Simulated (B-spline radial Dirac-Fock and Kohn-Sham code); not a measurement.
**How the binding energies of No⁶⁰⁺ add up**

System: nobelium as No⁶⁰⁺, [Kr] 4d6; nuclear rms radius 5.8989 fm (A = 259).

Model: multi-electron Dirac-Fock with separately optimised hole states, Breit and Lamb-shift corrections added in first order. Program: a radial B-spline solver. Electron correlation is not included. Energies are counted from the vacuum level.

All terms are in eV, carry their sign (relaxation lowers the binding energy) and add up to the binding energy; ⟨r⟩ is the mean radius of the orbital in the initial state.

```csv
subshell,−ε (Koopmans),relaxation,Breit,self-energy,vacuum polarisation,binding energy,⟨r⟩ (bohr)
K (1s),153813.7,-77.09,-696.15,-527.48,155.28,152668.2,0.012
L1 (2s),32879.3,-31.80,-93.55,-93.26,27.04,32687.7,0.048
L2 (2p1/2),31917.5,-38.24,-153.48,-13.75,4.70,31716.7,0.038
L3 (2p3/2),25420.7,-30.11,-75.35,-8.77,-0.73,25305.8,0.050
M1 (3s),11082.8,-8.88,-20.96,-22.41,6.59,11037.2,0.124
M2 (3p1/2),10650.1,-10.18,-33.84,-3.98,1.29,10603.4,0.116
M3 (3p3/2),9061.3,-7.70,-16.17,-2.59,-0.23,9034.6,0.135
M4 (3d3/2),8410.3,-10.27,-14.67,1.19,-0.26,8386.3,0.116
M5 (3d5/2),8110.3,-9.32,-10.06,0.47,-0.24,8091.1,0.122
N1 (4s),5086.7,-1.48,-6.83,-7.26,2.15,5073.3,0.253
N2 (4p1/2),4882.1,-1.67,-10.70,-1.27,0.43,4868.9,0.248
N3 (4p3/2),4359.8,-1.24,-5.00,-0.86,-0.08,4352.6,0.277
"N4,5 (4d)",4006.5,-1.37,-3.48,0.21,-0.08,4001.8,0.272
```

For the deepest level, K (1s), the Breit terms make up -0.456 % of the binding energy, QED -0.244 % and orbital relaxation -0.050 %.

Spin-orbit splittings: 2p 6411.0 eV, 3p 1568.8 eV, 3d 295.2 eV, 4p 516.2 eV.

Going to the tabulated ground configuration of the next ion removes an electron from N4,5 (4d), computed at 4001.8 eV. NIST lists 3962 ± 10 eV as the ionisation energy of this species (theoretical), -39.76 eV from the computed value. Where a p, d or f shell is open in either ion the computed value averages over both j values and all terms, while the table refers to the lowest levels; that difference holds spin-orbit splitting (largest in heavy or highly charged ions), term energies where several electrons share open shells, and correlation, and it can reach 10 % or more.
